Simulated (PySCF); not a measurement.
# Broadened absorption spectrum of CF3C(O)NHCH3

CF3C(O)NHCH3, C3H4F3NO.
SMILES: `CNC(=O)C(F)(F)F`

Theory: TDDFT wB97X-D/def2-SVPD, vertical, gas phase, core orbitals frozen in the response in PySCF. One conformer (not necessarily the lowest) at the PBE0-D3(BJ)/def2-SVP geometry, without solvent, vibrations or thermal averaging. Torsions of this conformer, `[CH3:1][NH:2][C:3](=[O:4])[C:5]([F:6])([F:7])[F:8]`: C1–N2–C3–O4 -1°, N2–C3–C5–F6 113°.

Computed states:

| state | E (eV) | f |
| --- | --- | --- |
| S1 | 5.68 | 0.0006 |
| S2 | 7.22 | 0.227 |
| S3 | 7.66 | 0.0016 |
| S4 | 8.37 | 0.044 |
| S5 | 8.80 | 0.028 |
| S6 | 9.26 | 0.0044 |
| S7 | 9.31 | 0.031 |
| S8 | 9.66 | 0.0003 |
| S9 | 9.72 | 0.0055 |
| S10 | 9.80 | 0.035 |

Each state is given a Gaussian of 0.4 eV full width at half maximum, with ε(max) = 2.175×10⁸ f / Δν̃ (Δν̃ the width in cm⁻¹). The width is an assumption, not a result. The curve ends short of the highest state used, and states not computed would add to its high-energy end.

**Question.** What does the envelope look like, and where are its maxima?

**Answer.** 
```json
{"E (eV)": "5.08", "ε (L mol⁻¹ cm⁻¹)": "0"}
{"E (eV)": "5.18", "ε (L mol⁻¹ cm⁻¹)": "0"}
{"E (eV)": "5.27", "ε (L mol⁻¹ cm⁻¹)": "2"}
{"E (eV)": "5.37", "ε (L mol⁻¹ cm⁻¹)": "7"}
{"E (eV)": "5.46", "ε (L mol⁻¹ cm⁻¹)": "16"}
{"E (eV)": "5.56", "ε (L mol⁻¹ cm⁻¹)": "29"}
{"E (eV)": "5.66", "ε (L mol⁻¹ cm⁻¹)": "37"}
{"E (eV)": "5.75", "ε (L mol⁻¹ cm⁻¹)": "34"}
{"E (eV)": "5.85", "ε (L mol⁻¹ cm⁻¹)": "23"}
{"E (eV)": "5.94", "ε (L mol⁻¹ cm⁻¹)": "12"}
{"E (eV)": "6.04", "ε (L mol⁻¹ cm⁻¹)": "4"}
{"E (eV)": "6.13", "ε (L mol⁻¹ cm⁻¹)": "1"}
{"E (eV)": "6.23", "ε (L mol⁻¹ cm⁻¹)": "0"}
{"E (eV)": "6.32", "ε (L mol⁻¹ cm⁻¹)": "0"}
{"E (eV)": "6.42", "ε (L mol⁻¹ cm⁻¹)": "0"}
{"E (eV)": "6.52", "ε (L mol⁻¹ cm⁻¹)": "3"}
{"E (eV)": "6.61", "ε (L mol⁻¹ cm⁻¹)": "25"}
{"E (eV)": "6.71", "ε (L mol⁻¹ cm⁻¹)": "174"}
{"E (eV)": "6.80", "ε (L mol⁻¹ cm⁻¹)": "739"}
{"E (eV)": "6.90", "ε (L mol⁻¹ cm⁻¹)": "2647"}
{"E (eV)": "6.99", "ε (L mol⁻¹ cm⁻¹)": "6204"}
{"E (eV)": "7.09", "ε (L mol⁻¹ cm⁻¹)": "11501"}
{"E (eV)": "7.19", "ε (L mol⁻¹ cm⁻¹)": "15078"}
{"E (eV)": "7.28", "ε (L mol⁻¹ cm⁻¹)": "14311"}
{"E (eV)": "7.38", "ε (L mol⁻¹ cm⁻¹)": "9733"}
{"E (eV)": "7.47", "ε (L mol⁻¹ cm⁻¹)": "5149"}
{"E (eV)": "7.57", "ε (L mol⁻¹ cm⁻¹)": "1885"}
{"E (eV)": "7.66", "ε (L mol⁻¹ cm⁻¹)": "630"}
{"E (eV)": "7.76", "ε (L mol⁻¹ cm⁻¹)": "192"}
{"E (eV)": "7.86", "ε (L mol⁻¹ cm⁻¹)": "101"}
{"E (eV)": "7.95", "ε (L mol⁻¹ cm⁻¹)": "170"}
{"E (eV)": "8.05", "ε (L mol⁻¹ cm⁻¹)": "521"}
{"E (eV)": "8.14", "ε (L mol⁻¹ cm⁻¹)": "1206"}
{"E (eV)": "8.24", "ε (L mol⁻¹ cm⁻¹)": "2238"}
{"E (eV)": "8.33", "ε (L mol⁻¹ cm⁻¹)": "2929"}
{"E (eV)": "8.43", "ε (L mol⁻¹ cm⁻¹)": "2946"}
{"E (eV)": "8.53", "ε (L mol⁻¹ cm⁻¹)": "2410"}
{"E (eV)": "8.62", "ε (L mol⁻¹ cm⁻¹)": "2053"}
{"E (eV)": "8.72", "ε (L mol⁻¹ cm⁻¹)": "2021"}
{"E (eV)": "8.81", "ε (L mol⁻¹ cm⁻¹)": "1991"}
{"E (eV)": "8.91", "ε (L mol⁻¹ cm⁻¹)": "1686"}
{"E (eV)": "9.00", "ε (L mol⁻¹ cm⁻¹)": "1418"}
{"E (eV)": "9.10", "ε (L mol⁻¹ cm⁻¹)": "1563"}
{"E (eV)": "9.20", "ε (L mol⁻¹ cm⁻¹)": "2110"}
```

Maxima: 218 nm (5.68 eV), ε about 37, made up of S1 (100%); 172 nm (7.22 eV), ε about 15000, made up of S2 (100%); 148 nm (8.38 eV), ε about 3000, made up of S4 (97%); 142 nm (8.76 eV), ε about 2000, made up of S4 (11%) and S5 (89%) (hardly more than a shoulder) (ε in L mol⁻¹ cm⁻¹; maxima over ε = 5, shares over 10%). At its high-energy end, 9.20 eV, the curve is still rising (ε about 2100, from S6 and S7).

**Question.** Coming from long wavelengths, where does ε first pass 100 L mol⁻¹ cm⁻¹?

**Answer.** At about 186 nm (6.68 eV), 1.00 eV above S1.

**Question.** On this curve, what absorbance would a 10⁻⁴ mol/L sample give at 222 nm over a 1 cm path?

**Answer.** 222 nm is 5.585 eV, where ε is about 32 L mol⁻¹ cm⁻¹, so A = ε c l ≈ 0.0032 (Beer–Lambert, with the gas-phase spectrum and the assumed width).

**Question.** What would ε be at 7.22 eV, the highest of these maxima, with half the width (0.2 eV)?

**Answer.** About 30600 L mol⁻¹ cm⁻¹ against 15300, a factor of about 2.00; a lone state at its own centre would give exactly 2.

The vertical ionisation energy (ΔSCF) is 10.51 eV, 0.72 eV above S10.

Hardware: one thread of an Arm Neoverse V1, no GPU, on a shared host. Cost: 1.7 min of wall time.
